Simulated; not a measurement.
Question: Coulomb parameter of the 5d shell of the lutetium ion Lu+ in the model configuration [Xe] 4f14 5d1 6s1, as a second difference U = [E(n + 1) + E(n - 1) - 2 E(n)] / (1)^2 with all orbitals relaxed. "Bare": the charge of the atom changes with n. "Screened": the 6s shell takes up the change at fixed total charge, which measures U(5d,5d) + U(6s,6s) - 2 U(5d,6s). Method: scalar-relativistic Kohn-Sham, LDA (Slater exchange, Perdew-Wang correlation), spin-unpolarised, spherical densities, point nucleus; computed with a radial shooting solver on a logarithmic mesh with Libxc functionals. Estimate both.

Answer: U(bare) = 7.904 eV, U(screened by 6s) = 0.448 eV, against the Slater integral F0(5d,5d) = 9.997 eV with frozen orbitals.

Run times: 5 timed runs behind this needed 0.12 to 0.15 s of wall time each (median 0.13 s), on one thread (processor not recorded).
